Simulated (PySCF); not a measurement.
Bonds (- single, = double, # triple, : aromatic): C1=C2, C2-F3, C2-Si4, Si4-C5, C5-C6, C6-N7, N7-C8, N7-Si9, C6-Si4. C1 carries H10, H11; Si4 carries H12; C5 carries H13, H14; C6 carries H15; C8 carries H16, H17, H18; Si9 carries H19, H20, H21. Stereochemistry as in C=C(F)[Si@@H]1C[C@@H]1N(C)[SiH3]. H13 is cis to C2 on the ring; H11 is cis to F3; H14 is trans to C2 on the ring; H10 is trans to F3.

Level of theory: geometry from GFN2-xTB, σ from GIAO-PBE0/pcSseg-1, in PySCF 2.14.0 with density-fitted response routines (non-relativistic, in vacuum, equivalent nuclei averaged, a single conformation).

Chemical shifts δ = σref − σ; ¹³C (σref 186.93) and ¹H (σref 31.72) and ²⁹Si (σref 349.16) vs TMS; CFCl3 for ¹⁹F (σref 170.95); NH3 for ¹⁵N (σref 267.73), all at this level.

```tsv
atoms	nucleus	count	Hirshfeld charge	δ (ppm)
C8	¹³C	1	-0.07	45.6
C6	¹³C	1	-0.06	?
H16/H17/H18	¹H	3	0.04	2.67
H12	¹H	1	-0.06	?
H19/H20/H21	¹H	3	-0.08	?
N7	¹⁵N	1	-0.16	9.5
H11	¹H	1	0.06	5.68
C1	¹³C	1	-0.12	112.8
H13	¹H	1	0.04	0.81
C5	¹³C	1	-0.17	?
Si4	²⁹Si	1	0.31	-138.4
H15	¹H	1	0.03	2.99
H10	¹H	1	0.05	4.78
Si9	²⁹Si	1	0.34	-53.1
C2	¹³C	1	0.00	?
H14	¹H	1	0.05	1.36
F3	¹⁹F	1	-0.10	-93.3
```

Complete the table.

## Answers


- C2: 176.9 ppm, fully substituted alkene carbon
- C6: 44.5 ppm, three-membered-ring carbon; pulled downfield by the heteroatom
- C5: 10.4 ppm, three-membered-ring carbon; carbons of three-membered rings are unusually shielded
- H19/H20/H21: 4.83 ppm, hydrogen on a silicon bonded to N
- H12: 3.21 ppm, hydrogen on a silicon bonded to 3 C, in a 3-membered ring

Shifts are as computed. Against solution values, carbons near 30 ppm lie about +3 ppm off and those near 130 ppm about +5 ppm. Of 1211 compounds with measured shifts, 218 miss one by over three times the rms of a fit or turn the order of signals round; such compounds aren't used in these exercises. Unscaled 19F shifts against computed CFCl3 carry errors that often reach 10 to 50 ppm. Experimental scales use liquid or dissolved standards, which lie at an offset from isolated NH3 (liquid NH3: subtract about 20 ppm).

The PBE0/pcSseg-1 NMR shielding run behind this (21 atoms in its input) took 71 s (wall time) on one thread of AMD EPYC 7R43, with a peak memory of 1 GiB. The host was shared with other jobs.
